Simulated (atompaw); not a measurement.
# technetium (Tc): PAW (atompaw) pseudisation with PBEsol, scalar-relativistic reference atom.

The input file (atompaw 4.2.0.5):

```
Tc 43
GGA-PBESOL scalarrelativistic loggrid 1500 logderivrange -7 5 301
5 5 4 0 0 0
5 1 0
4 2 5
0 0 0
c
c
c
v
v
c
c
v
v
c
v
2
2.10 1.70 1.65 2.10
n
n
y
4.75
n
custom rrkj gramschmidtortho sinc
bessel
1.70
2.10
1.95
2.10
2.10
1.95
PWSCFOUT
UPFDX 0.0125d0 UPFXMIN -7.d0 UPFZMESH 43.d0
END
```

Command:

```bash
atompaw < Tc.input > Tc.log
```

Output (summary file):

```
Completed calculations for Tc (AE)

 Exchange-correlation type: GGA, Perdew-Burke-Ernzerhof modified (PBEsol)

 Radial integration grid is logarithmic
 r0 =   2.0011262E-04 h =   8.6048428E-03   n =      1500 rmax =   8.0000000E+01

 Scalar relativistic calculation

 AEatom converged in  31 iterations
   nz     =  43.00
   delta  =       8.508509454544E-16

 All Electron Orbital energies:
  n  l      occupancy      energy
  1  0      2.0000000E+00 -1.5328867E+03
  2  0      2.0000000E+00 -2.1871483E+02
  3  0      2.0000000E+00 -3.8078150E+01
  4  0      2.0000000E+00 -5.3886465E+00
  5  0      2.0000000E+00 -3.7349694E-01
  2  1      6.0000000E+00 -1.9578619E+02
  3  1      6.0000000E+00 -3.0553132E+01
  4  1      6.0000000E+00 -3.3295217E+00
  5  1      0.0000000E+00 -1.0128849E-01
  3  2      1.0000000E+01 -1.8366164E+01
  4  2      5.0000000E+00 -4.9028381E-01

 Total energy
   Total                    :    -8566.68639151701063

 ---
 Completed calculations for Tc (SC)

 Exchange-correlation type: GGA, Perdew-Burke-Ernzerhof modified (PBEsol)

 Radial integration grid is logarithmic
 r0 =   2.0011262E-04 h =   8.6048428E-03   n =      1500 rmax =   8.0000000E+01

 Scalar relativistic calculation

 SCatom converged in   5 iterations
   nz     =  43.00
   delta  =       6.196797445434E-17

 Valence Electron Orbital energies:
  n  l      occupancy      energy
   4  0      2.0000000E+00 -5.3886464E+00
   5  0      2.0000000E+00 -3.7349694E-01
   4  1      6.0000000E+00 -3.3295217E+00
   5  1      0.0000000E+00 -1.0128849E-01
   4  2      5.0000000E+00 -4.9028381E-01

 Total energy
   Total                    :    -8566.68639149816408
   Valence                  :     -390.92514422927536

 PAW parameters:
       lmax =            2
         rc =    2.1003108452432668
        irc =         1077
   rc_shape =    1.7083829369221382
    rc_vloc =    1.6505751435396785
    rc_core =    2.1003108452432668
   Vloc: truncated form - Vps(r)=A.sin(qr)/r for r<rc
   Projector type: RRKJ pseudization + Gram-Schmidt ortho.
   Sinc^2 compensation charge shape zeroed at   1.7084E+00

 Number of basis functions     6
 No.   n  nodes  l      Energy         Cp coeff         Occ
  1    4    3    0   -0.5388646E+01  0.1000000E+01  0.2000000E+01
  2    5    4    0   -0.3734969E+00 -0.6655177E+00  0.2000000E+01
  3    4    2    1   -0.3329522E+01  0.1000000E+01  0.6000000E+01
  4    5    3    1   -0.1012885E+00  0.8533874E+00  0.0000000E+00
  5    4    1    2   -0.4902838E+00  0.1000000E+01  0.5000000E+01
  6  999    2    2    0.4750000E+01  0.5080704E+01  0.0000000E+00

 Eigenvalues of overlap operator (in the basis of projectors):
    1        1.08758349E-01
    2        2.66883589E-01
    3        2.31402885E+00
    4        4.81573199E+00
    5        1.67278291E+01
    6        2.99656664E+02

 Orbital leakage outside PAW augmentation regions
   orb  is_core?  %out_of_sphere
   1 0    T           0.00
   2 0    T           0.00
   3 0    T           0.00
   4 0    F           1.09
   5 0    F          86.31
   2 1    T           0.00
   3 1    T           0.00
   4 1    F           3.21
   5 1    F          96.00
   3 2    T           0.00
   4 2    F          25.72

 Summary of PAW energies
   Total valence energy     :   -390.92516331986059
   Smooth energy            :     81.95969215246822
   One center               :   -472.88485547232881
   Smooth kinetic           :     45.29925021713561
   Vloc energy              :     27.25959961614252
   Smooth exch-corr         :    -17.00626697908333
   One-center xc            :   -234.85061894340311
```

The run took about 3.2 s on one core of a shared server CPU.
